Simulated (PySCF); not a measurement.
zirconium atom (Zr), triplet (core potentials on Zr).

PySCF was given this input:
```python
from pyscf import gto, scf

mol = gto.Mole()
mol.atom = '''
    Zr    0.00000000    0.00000000    0.00000000
'''
mol.basis = 'def2-tzvp'
mol.ecp = {'Zr': 'def2-tzvp'}
mol.spin = 2
mol.verbose = 4
mol.build()

mf = scf.UHF(mol)
mf.kernel()
```

Q: What number of basis functions does PySCF with HF/def2-TZVP give?

A: 40

Q: Predict the HOMO energy from HF/def2-TZVP.

A: -5.37 eV

These values belong to the state on which the SCF converged, which isn't shown to be the lowest.
